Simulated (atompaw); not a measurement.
# PBE PAW (atompaw) dataset for radium, scalar-relativistic all-electron reference.

```json
{
  "Element": "Ra (Z = 88)",
  "Generator": "atompaw 4.2.0.5",
  "Type": "PAW",
  "Functional": "PBE",
  "Relativity": "scalar-relativistic",
  "Frozen core": "[Xe] 4f14 5d10",
  "Valence charge": "10",
  "Reference configuration": "6s2 6p6 6d0 7s1.75 7p0.25",
  "Partial waves": "6s (bound): rc 2.05 bohr; 7s (bound): rc 2.85 bohr; 6p (bound): rc 3.00 bohr; 7p (bound): rc 3.00 bohr; 6d (bound, empty): rc 3.00 bohr; 6d channel at 3.85 Ry: rc 3.00 bohr",
  "Local potential": "bessel scheme, radius 2.15 bohr",
  "Core correction": "smooth core density matched at 1.95 bohr",
  "Augmentation charge": "gaussian compensation charge, radius 2.75 bohr; PAW radius 3.00 bohr; waves and projectors: custom polynom2 7 10 vanderbiltortho"
}
```

All-electron outer shells of the reference configuration (PBE, scalar-relativistic, ld1.x):

```
shell  level (eV)  outermost node (bohr)  outermost maximum (bohr)
   5p     -159.98                   0.43                      0.77
   5d      -69.57                   0.46                      0.88
   6s      -35.33                   0.86                      1.53
   6p      -16.93                   0.98                      1.84
   7s       -3.48                   2.00                      4.05
   6d       -1.55                   1.22                      3.00
   7p       -1.18                   2.56                      5.74
```

Question: Estimate the cutoffs (Ry, on a coarse ladder) from which the occupation-weighted sum of valence levels, in a spherical-Bessel basis at the reference potential, stays within 10 and 1 mRy of its value at 400 Ry.

Answer: 18 Ry and 40 Ry.

Question: What does a ghost test show?

Answer: No extra level below or beside the all-electron valence levels (s, p, d, f tested). The logarithmic derivative shows an extra or strongly shifted pseudo pole above the reference energy (s near 1.49 Ry).

Question: Is the overlap operator S = 1 + Σ q|β⟩⟨β| positive definite (Bessel basis up to 400 Ry)?

Answer: Yes: its lowest eigenvalue is 0.38 (s channel).

Question: Which valence shell sets the plane-wave cutoff?

Answer: 6p: its level needs 21 Ry to come within 1 mRy, against 12 Ry for 6s.

Run time: the atompaw run behind this took 9.2 s of wall time on one thread (processor not recorded).
